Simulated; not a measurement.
Results of a calculation; reference values are marked as such.
Minus the highest occupied eigenvalue as an estimate of the ionisation energy, Au20+ to Au39+. The LB94 potential has the -1/r tail that LDA and GGA lack but no energy functional. Code: a radial shooting solver on a logarithmic mesh with Libxc functionals. Model: Dirac Kohn-Sham, LB94 model potential, spin-unpolarised, spherical densities, finite nucleus; open shells fill j = l - 1/2 first; Fermi nuclear charge, rms radius 5.4371 fm.

species       configuration   HOMO  -e(HOMO) (eV)  <r> (bohr)  IE, NIST (eV)    kind
Au20+    [Kr] 4d10 4f12 5s1  5s1/2         554.62       0.806            550  theory
Au21+        [Kr] 4d10 4f12  4f7/2         611.66       0.457            600  theory
Au22+        [Kr] 4d10 4f11  4f7/2         657.89       0.449            650  theory
Au23+        [Kr] 4d10 4f10  4f7/2         705.33       0.442            710  theory
Au24+         [Kr] 4d10 4f9  4f7/2         753.96       0.435            760  theory
Au25+         [Kr] 4d10 4f8  4f7/2         803.76       0.428            820  theory
Au26+         [Kr] 4d10 4f7  4f7/2         854.72       0.422            870  theory
Au27+         [Kr] 4d10 4f6  4f5/2         912.31       0.412            930  theory
Au28+         [Kr] 4d10 4f5  4f5/2         965.89       0.406            990  theory
Au29+         [Kr] 4d10 4f4  4f5/2         1020.6       0.401           1040  theory
Au30+         [Kr] 4d10 4f3  4f5/2         1076.4       0.395           1100  theory
Au31+         [Kr] 4d10 4f2  4f5/2         1133.4       0.390           1150  theory
Au32+         [Kr] 4d10 4f1  4f5/2         1191.4       0.385           1210  theory
Au33+             [Kr] 4d10  4d5/2         1471.4       0.407           1475  theory
Au34+              [Kr] 4d9  4d5/2         1527.4       0.404           1527  theory
Au35+              [Kr] 4d8  4d5/2         1584.0       0.401           1584  theory
Au36+              [Kr] 4d7  4d5/2         1641.3       0.398           1644  theory
Au37+              [Kr] 4d6  4d5/2         1699.1       0.395           1702  theory
Au38+              [Kr] 4d5  4d5/2         1757.7       0.392           1758  theory
Au39+              [Kr] 4d4  4d3/2         1843.9       0.383           1845  theory

Reference values: NIST Atomic Spectra Database (exp. = measured, semi-emp. = semi-empirical, theory = theoretical value adopted there). Spin polarisation and multiplet splitting are left out.

Beside tabulated values, note that spin-unpolarised runs miss the spin-polarisation part of the exchange energy of open shells.

Run times: 20 timed runs behind this needed 0.13 to 0.18 s of wall time each (median 0.16 s), on one thread (processor not recorded).
